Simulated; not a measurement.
A set of 12 reactions (ligand exchange), with CCSD(T)/CBS values in kJ/mol:

| reaction | ΔE |
| --- | --- |
| `O/C([SiH3])=C\I` + `[OH][Ti]([F])([F])[F]` → `[F][Ti]([F])([F])[O][SiH3]` + `O/C=C\I` | -113.5 |
| `CB[BH][GaH2]` + HCl → `CBCl` + `[BH2][GaH2]` | -85.0 |
| `O=C(O)[Se][GaH2]` + `[SiH3]BS` → `[SiH3]B[S][GaH2]` + `O=C(O)[SeH]` | 22.0 |
| `C[Se][GeH2][Cl]` + `S[SiH2]Cl` → `Cl[SiH2][S][GeH2][Cl]` + `C[SeH]` | 8.7 |
| `FB(Cl)[O][InH2]` + HCl → `FB(Cl)Cl` + `[OH][InH2]` | 81.6 |
| `[CH3][SnH]([F])[SeH]` + `CC(C)(C)N` → `[CH3][SnH]([F])[NH]C(C)(C)C` + H₂Se | 80.3 |
| `C[Se][GeH2][Cl]` + CH₃SH → `C[S][GeH2][Cl]` + `C[SeH]` | 12.2 |
| `CN([SiH3])[SiH2]O` + `N[SiH2][AlH2]` → `O[SiH2]N[SiH2][AlH2]` + `CN[SiH3]` | -1.6 |
| `C[Se][SiH2]N` + H₂S → `C[Se][SiH2]S` + NH₃ | -12.6 |
| `OCC[SiH3]` + `C[CH2][Mg][OH]` → `C[CH2][Mg][O][SiH3]` + `CCO` | -133.2 |
| `C[SiH2][CH2][GaH2]` + NH₃ → `N[SiH2][CH2][GaH2]` + CH₄ | -52.4 |
| `C[O][In]([F])[Br]` + HCl → `C[O][In]([Cl])[Br]` + H–F | -64.3 |

Program: an electronic-structure code. Geometries: PBE0-D4/def2-TZVP. ΔE: electronic, gas phase. CCSD(T)/CBS is the MP2 limit (def2-TZVPP, def2-QZVPP) plus CCSD(T) − MP2 in def2-TZVPP, frozen cores. This one scheme is used for every species. Double bonds are as drawn, so ΔE can hold a change between cis and trans. Functionals use def2-TZVPP. Elements past krypton have def2 core potentials. For Br, Ga, Ge, I, In, Mg, Se, Sn, Ti outer-core shells are correlated without core-valence functions, which leaves a few kJ/mol of doubt a bond. Scalar relativity is left out up to krypton. Each species was taken in one conformer, which may not be the lowest. Close contacts that the SMILES don't draw, and that count in the energies: Ga···O 2.18 Å in `O=C(O)[Se][GaH2]`; H···Ga 1.98 Å in `[SiH3]B[S][GaH2]`.

Problem. Give the mean, mean absolute and largest difference (level minus CCSD(T)/CBS, kJ/mol) for: PBE0-D4, ωB97X-V, ωB97M-V, B2PLYP, r2SCAN, PBE0, HF/def2-TZVPP, MP2/def2-TZVPP, SCS-MP2/def2-TZVPP, CCSD/def2-TZVPP, CCSD(T)/def2-TZVPP, HF/def2-QZVPP, MP2/def2-QZVPP, SCS-MP2/def2-QZVPP. (Estimate.)

Solution. Computed: 
```json
{"level": "PBE0-D4", "mean": "1.6", "mean absolute": "5.1", "largest": "9.8"}
{"level": "ωB97X-V", "mean": "0.9", "mean absolute": "2.2", "largest": "8.2"}
{"level": "ωB97M-V", "mean": "1.0", "mean absolute": "2.2", "largest": "5.4"}
{"level": "B2PLYP", "mean": "0.3", "mean absolute": "3.7", "largest": "8.2"}
{"level": "r2SCAN", "mean": "1.4", "mean absolute": "4.0", "largest": "10.8"}
{"level": "PBE0", "mean": "2.2", "mean absolute": "5.2", "largest": "16.8"}
{"level": "HF/def2-TZVPP", "mean": "-1.8", "mean absolute": "12.8", "largest": "-27.3"}
{"level": "MP2/def2-TZVPP", "mean": "-1.8", "mean absolute": "2.2", "largest": "-7.6"}
{"level": "SCS-MP2/def2-TZVPP", "mean": "-1.8", "mean absolute": "3.3", "largest": "-9.5"}
{"level": "CCSD/def2-TZVPP", "mean": "-0.1", "mean absolute": "2.6", "largest": "-6.4"}
{"level": "CCSD(T)/def2-TZVPP", "mean": "-0.4", "mean absolute": "1.5", "largest": "-5.6"}
{"level": "HF/def2-QZVPP", "mean": "-1.8", "mean absolute": "13.3", "largest": "-29.3"}
{"level": "MP2/def2-QZVPP", "mean": "-1.6", "mean absolute": "2.0", "largest": "-7.0"}
{"level": "SCS-MP2/def2-QZVPP", "mean": "-1.6", "mean absolute": "2.8", "largest": "-8.9"}
```

The largest T1 diagnostic in the set is 0.023, for `[OH][Ti]([F])([F])[F]` (customary mark 0.02).

CCSD(T)/CBS is a level of theory with its own doubt, and the functionals carry their triple-zeta basis error, so these figures describe this set and don't rank the functionals.

Wall-clock times of runs on species here (2 to 22 atoms): PBE0-D4/def2-TZVPP single point (43 runs), 0.15 to 15 s each on 2 to 6 threads, plus one NVIDIA H100 GPU for 3 of the runs; wB97X-V/def2-TZVPP single point (43 runs), 0.4 to 14 s each on 2 to 6 threads, plus one NVIDIA H100 GPU for 3 of the runs; CCSD(T)/def2-QZVPP single point (9 runs), 0.75 to 33 s each on 2 to 4 threads, plus one NVIDIA H100 GPU for one of the runs; MP2/def2-QZVPP single point (34 runs), 7 to 56 s each on 2 to 6 threads, plus one NVIDIA H100 GPU for 4 of the runs; PBE0-D4/def2-TZVP relaxation (43 runs), 0.6 s to 2 min each on 2 to 6 threads, plus one NVIDIA H100 GPU for 4 of the runs; PBE0-D4/def2-TZVP vibrational analysis (38 runs), 1.2 s to 5.1 min each on 2 to 4 threads, plus one NVIDIA H100 GPU for one of the runs. They ran on various AMD EPYC, Arm Neoverse and Intel Xeon processors (where recorded). Some hosts and some GPUs were shared, so the times are rough. The program was a development build.
